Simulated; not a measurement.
Ligand exchange: SbH2(CH3) + Si(CH3)2(SiH3)Cl → SiH3(SbH2) + Si(CH3)3Cl

Gas-phase species: SbH2(CH3), singlet; Si(CH3)2(SiH3)Cl, singlet; SiH3(SbH2), singlet; Si(CH3)3Cl (chlorotrimethylsilane), singlet. The partners trade CH3 for SiH3: Sb–CH3 and Si–SiH3 bonds give way to Sb–SiH3 and Si–CH3.

Shapes, held fixed at every level: PBE0-D4/def2-TZVP. Programs: an electronic-structure code. Electronic energies: no zero-point or thermal term.

| level | kind | ΔE (kJ/mol) | less CCSD(T)/def2-TZVPP |
| --- | --- | --- | --- |
| r2SCAN-D4/def2-TZVPP | meta-GGA | -71.1 | -4.4 |
| B3LYP-D4/def2-TZVPP | global hybrid | -67.3 | -0.6 |
| PBE0-D4/def2-TZVPP | global hybrid | -68.8 | -2.1 |
| wB97X-V/def2-TZVPP | range-separated hybrid | -68.5 | -1.8 |
| MP2/def2-TZVPP | perturbation theory | -72.1 | -5.4 |
| CCSD/def2-TZVPP | coupled cluster or CI | -68.2 | -1.5 |
| CCSD(T)/def2-TZVPP | coupled cluster or CI | -66.7 | 0.0 |

The highest level, CCSD(T)/def2-TZVPP, gives ΔE = -66.7 kJ/mol; the levels span -72.1 to -66.7. The column of differences is taken from that level and isn't an error. No measured value is set beside it here. For atoms past krypton def2 sets carry core potentials with scalar relativity. Outer-core shells of Sb are correlated, in sets that cover them unevenly.

Run times: 23 timed runs behind this (inputs of 7 to 14 atoms) took 2 s to 16 min of wall time each (median 6.5 s), on 2 to 4 threads of AMD EPYC 7R13 or Arm Neoverse V1 (where recorded), plus one NVIDIA H100 GPU for 5 of the runs. Some hosts and some GPUs were shared, so the times are rough. The program was a development build.
